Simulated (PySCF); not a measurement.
## What settings do to a single point of [Eu(MeOH)2]3+

The sound run of [Eu(MeOH)2]3+ (singlet in the valence; each metal's 4f electrons, 6 of them, lie in its core potential, out of spins and levels) uses PySCF 2.14.0, RKS TPSS, Eu lcecp-1-SVP with ECP52, O def2-SVP, H def2-SVP, C def2-SVP; non-relativistic Hamiltonian with scalar-relativistic core potentials where named; density fitting; no spin-orbit coupling, grid (50, 194), threshold 1e-8 Eh and 55 cycles, at the relaxed geometry:

```xyz
13

Eu    1.2517    0.0000    0.0000
O     0.0496    0.4358    1.7956
H    -0.9428    0.3822    1.8286
C     0.4627    0.8813    3.2590
H     0.0503    0.1035    3.9193
H     1.5622    0.9078    3.2639
H     0.0083    1.8743    3.3930
O     0.0496   -0.4358   -1.7956
H    -0.9428   -0.3822   -1.8286
C     0.4627   -0.8813   -3.2590
H     0.0503   -0.1035   -3.9193
H     1.5622   -0.9078   -3.2639
H     0.0083   -1.8743   -3.3930
```

There Eu1 has a Mulliken charge of 1.99 e and the dipole about the centre of mass is 2.26 D. Each run below changes one thing and starts from free metal ions and neutral atoms unless it says otherwise; with 55 cycles, smearing, a level shift and second-order steps follow where DIIS fails, and their cycles count. Energy shifts count from the sound run. On f atoms grids over 110 angular points are at least (60, 302).

| change | outcome | cycles | energy shift (eV) | largest force component (eV/Å) | charge on Eu1 (e) | dipole about the centre of mass (D) |
| --- | --- | --- | --- | --- | --- | --- |
| grid (99, 590) | converged | 10 | 0.0008 | 0.02 | 1.99 | 2.26 |

**Question.** One further run converged with energy shift (eV) 1.19, largest force component (eV/Å) 3.28, charge on Eu1 (e) 1.91, dipole about the centre of mass (D) 2.47. Which change was it?
A. all coordinates × 0.94
B. start from the bare core Hamiltonian, limit 62 cycles
C. O8 put 1.1 Å from Eu1, limit 85 cycles

**Answer.** A.

**Question.** And the other changes listed?

**Answer.** 
```
                                               change        outcome  cycles  energy shift (eV)  largest force component (eV/Å)  charge on Eu1 (e)  dipole about the centre of mass (D)
               O8 put 1.1 Å from Eu1, limit 85 cycles  not converged      28                  –                               –                  –                                    –
start from the bare core Hamiltonian, limit 62 cycles      converged      14             0.0000                            0.02               1.99                                 2.26
```

Forces carry noise of the integration grid, about 0.01 to 0.03 eV/Å.

No frequency check is given that shows the relaxed geometry to be a minimum. An lcecp potential fixes the number of 4f electrons, so in runs with it no electron can move into or out of that shell.

Time and hardware: 6 timed runs behind this (inputs of 13 atoms; 1 unconverged or failed) lasted 12 s to 12 min of wall time each (median 30 s), on 2 threads of Arm Neoverse V1. The hosts were shared, so the times are rough.
